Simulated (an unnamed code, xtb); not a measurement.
**Two isomers of C2H8FNSi**

Structure X is `C[Si@@H](F)CN`, a singlet and structure Y is `C[Si@@H](N)CF`, a singlet. Both are isolated molecules in the gas phase, relaxed with PBE0-D3(BJ)/def2-SVP; the shapes shown needn't be the lowest conformers.

X (Å):

```yaml
atoms:
  - { symbol: C, position_ang: [-0.5111, 1.9316, -0.5179] }
  - { symbol: C, position_ang: [0.9446, 0.7457, 1.9313] }
  - { symbol: F, position_ang: [0.8411, -0.5617, -0.5565] }
  - { symbol: N, position_ang: [2.1604, 1.4230, 1.5087] }
  - { symbol: Si, position_ang: [-0.0933, 0.3764, 0.4102] }
  - { symbol: H, position_ang: [-1.2637, 2.5210, 0.0292] }
  - { symbol: H, position_ang: [-0.9057, 1.7155, -1.5219] }
  - { symbol: H, position_ang: [0.4007, 2.5409, -0.6119] }
  - { symbol: H, position_ang: [-1.2998, -0.4308, 0.7613] }
  - { symbol: H, position_ang: [0.3439, 1.4273, 2.5615] }
  - { symbol: H, position_ang: [1.0877, -0.1758, 2.5366] }
  - { symbol: H, position_ang: [2.7321, 1.6951, 2.3051] }
  - { symbol: H, position_ang: [2.7309, 0.8001, 0.9404] }
```

Y (Å):

```yaml
atoms:
  - { symbol: C, position_ang: [-1.3402, -0.0682, -0.1452] }
  - { symbol: C, position_ang: [1.5747, 0.8822, 0.0425] }
  - { symbol: F, position_ang: [2.0169, -0.4275, -0.0589] }
  - { symbol: N, position_ang: [-0.5857, 2.7063, -0.7564] }
  - { symbol: Si, position_ang: [-0.0591, 1.0574, -0.9099] }
  - { symbol: H, position_ang: [-2.2603, -0.1206, -0.7473] }
  - { symbol: H, position_ang: [-0.9263, -1.0857, -0.0695] }
  - { symbol: H, position_ang: [-1.6048, 0.2702, 0.8688] }
  - { symbol: H, position_ang: [0.2148, 0.6105, -2.3173] }
  - { symbol: H, position_ang: [-0.0706, 3.4471, -1.2200] }
  - { symbol: H, position_ang: [-1.5806, 2.8981, -0.8049] }
  - { symbol: H, position_ang: [1.4296, 1.1315, 1.1093] }
  - { symbol: H, position_ang: [2.3624, 1.5560, -0.3416] }
```

**Question.** Estimate which is lower in electronic energy at CCSD(T)/def2-SVP + ΔMP2/def2-TZVPP, and by roughly how much.

**Answer.** The CCSD(T)/def2-SVP + ΔMP2/def2-TZVPP calculation puts structure X lower, by 26.9 kcal/mol.

The same difference at several levels:

```
                             level              geometry  E(Y) − E(X) (kcal/mol)  departure from the last row (kcal/mol)  job, with rough time for the two
                          GFN2-xTB              GFN2-xTB                     +21.5                                    −5.4                      optimisation
                         HF/STO-3G              GFN2-xTB                      +2.9                                   −24.1              single point, 0.56 s
                r2SCAN-D4/def2-SVP              GFN2-xTB                     +25.6                                    −1.3                 single point, 4 s
              PBE0-D3(BJ)/def2-SVP  PBE0-D3(BJ)/def2-SVP                     +25.7                                    −1.3                optimisation, 61 s
                       HF/def2-SVP  PBE0-D3(BJ)/def2-SVP                     +25.7                                    −1.2           part of the CCSD(T) run
                      MP2/def2-SVP  PBE0-D3(BJ)/def2-SVP                     +28.8                                    +1.8           part of the CCSD(T) run
                  CCSD(T)/def2-SVP  PBE0-D3(BJ)/def2-SVP                     +27.5                                    +0.5                      single point
CCSD(T)/def2-SVP + ΔMP2/def2-TZVPP  PBE0-D3(BJ)/def2-SVP                     +26.9                                                        single point, 38 s
```

As drawn, Y has 1 N–Si, 1 C–F in place of 1 F–Si, 1 C–N.

The levels shown agree on the order. The largest departure from CCSD(T)/def2-SVP + ΔMP2/def2-TZVPP is that of HF/STO-3G, 24.1 kcal/mol. The last row adds to CCSD(T) the change of the MP2 difference between the two basis sets, here −0.5 kcal/mol.

With thermal terms from frequencies at re-optimised GFN2-xTB minima (ideal gas, soft modes damped towards free rotors, one conformer each, 298.15 K, 1 atm): the zero-point term adds −1.0 kcal/mol; ΔH is +26.1 and ΔG +25.8 kcal/mol.

The correlated steps freeze 9 core orbitals. Programs: unnamed code, xtb 6.7.1; the last row on 2 threads of Intel(R) Xeon(R) Platinum 8259CL CPU @ 2.50GHz (Skylake/Cascade Lake) on a shared host.
